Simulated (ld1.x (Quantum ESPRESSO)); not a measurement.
**Transferability test, TM semilocal potential for Cs**

Cs, norm-conserving Troullier–Martins (semilocal form), made with ld1.x (Quantum ESPRESSO) 7.5 (PBE, scalar-relativistic). Core [Xe], reference 5d0 6s1 6p0. Waves: 6s (bound): rc 3.85 bohr; 5d (bound, empty): rc 4.00 bohr; 6p (bound, empty): rc 3.65 bohr. Local part: the p channel. Core correction: none.

Energies are relative to the spin-unpolarised reference configuration 5d0 6s1 6p0; without spin polarisation the order of configurations can differ from experiment. Not all tests gave a result: 1 of 4 tests not solved or not reliable. Left out of the table: 5d0 6s0 6p1 (solver errors, printed error +2.6 eV).

| valence configuration | charge | ΔE all-electron (eV) | error AE − PS (meV) |
| --- | --- | --- | --- |
| 5d0 6s0.5 6p0 | +0.5 | 1.471 | +16 |
| 5d1 6s0 6p0 | 0 | 1.672 | +139 |
| 5d0.5 6s0.5 6p0 | 0 | 0.843 | +45 |

Levels in the configuration 5d0 6s0.5 6p0:

| level | all-electron (eV) | pseudo (eV) |
| --- | --- | --- |
| 6s | -3.834 | -3.729 |

The calculation behind this took 1.1 s on one thread (processor not recorded).
